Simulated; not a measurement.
Reactions of C₃H₅BrSi (`[SiH3]C1=CC1Br`).

Gas-phase electronic energies from the program, PBE0-D4/def2-TZVP geometries. CCSD(T)/CBS adds triple-zeta CCSD(T) − MP2 to the extrapolated MP2 energy (def2 sets, frozen cores). This one scheme is used for every species, atoms too. DFT in def2-TZVPP. Open shells (•) are unrestricted, without spin–orbit coupling. Spin–orbit coupling would lower the free atoms: a little for C, Si; clearly for Br. Bonds to Br are less sure, by a few kJ/mol each and by 10 to 20 or more in all where they break to atoms, as the def2 sets lack core-valence functions. Scalar relativity is left out up to krypton.

| reaction | HF/CBS(def2) (kJ/mol) | PBE-D4 (kJ/mol) | CCSD(T)/CBS(def2) (kJ/mol) |
| --- | --- | --- | --- |
| `[SiH3]C1=CC1Br` → `[SiH3]C1=C(Br)C1` | 25 | 13 | 18 |
| `[SiH3]C1=CC1Br` → Br• + 3 C• + 5 H• + Si• | 2641 | 3742 | 3640 |
| `[SiH3]C1=CC1Br` → `[SiH3]C#CCBr` | -91 | -54 | -74 |
| `[SiH3]C1=CC1Br` + HCl → `[SiH3]C1=CC1Cl` + HBr | 4 | 7 | 8 |
| `[SiH3]C1=CC1Br` + H–F → `FC1C=C1[SiH3]` + HBr | -2 | 16 | 24 |

Largest T1 diagnostic: 0.012, for Si•.

Wall times of runs on species here (2 to 10 atoms): PBE-D4/def2-TZVPP single point (8 runs), 0.2 to 3 s each; CCSD(T)/def2-TZVPP single point (8 runs), 0.25 s to 4.1 min each. They ran on 2 to 4 threads of various AMD EPYC and Arm Neoverse processors (where recorded). Some hosts were shared, so the times are rough. The program was a development build.
